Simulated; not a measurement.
One start relaxed at several levels (unnamed code in def2-TZVP; the program runs unrestricted): Al(Me)F, multiplicity 2.

```xyz
6

Al     0.4947    -0.8988     0.9756
C      0.0086     0.5739    -0.3707
H     -0.7775     1.2409     0.0173
H     -0.3063     0.1579    -1.3818
H      0.9114     1.1966    -0.5547
F     -0.3309    -2.2705     1.3143
```
Charge 0, spin multiplicity 2.

Bonds are judged by distance (1.2 times the sum of covalent radii, 1.32 for bridging hydrogen, 1.5 where pieces are held stiffly; atoms across a flat four-ring of two O, N, S or halogen bridges, and doubly bridged s-block atoms, are not joined).

The multiplicity alone is fixed; the levels may sit in different spatial states.

```
level         first stationary point  lowering from it (kcal/mol)         final structure  point group  Al–C bonds (Å)  Al–F bonds (Å)   C–H bonds (Å)  lowest mode (cm⁻¹)  rough cost (core-s, shared machine)
------------  ----------------------  ---------------------------  ----------------------  -----------  --------------  --------------  --------------  ------------------  -----------------------------------
PBE                          minimum                          0.0  same bonds, bent, 116°           Cs           1.982           1.681  1.097 to 1.102                  51                                   70
r2SCAN                       minimum                          0.0  same bonds, bent, 116°           Cs           1.965           1.662  1.090 to 1.095                  60                                  100
B3LYP (VWN5)                 minimum                          0.0  same bonds, bent, 116°           Cs           1.979           1.668  1.090 to 1.094                  56                                  100
PBE0                         minimum                          0.0  same bonds, bent, 116°           Cs               …               …               …                  52                                  100
```

### Question
Estimate the withheld PBE0 entries.

### Answer

- PBE0, Al–C bonds (Å): 1.966
- PBE0, Al–F bonds (Å): 1.661
- PBE0, C–H bonds (Å): 1.091 to 1.095

No other multiplicity that converged ends lower. At the end point <S²> = 0.75.
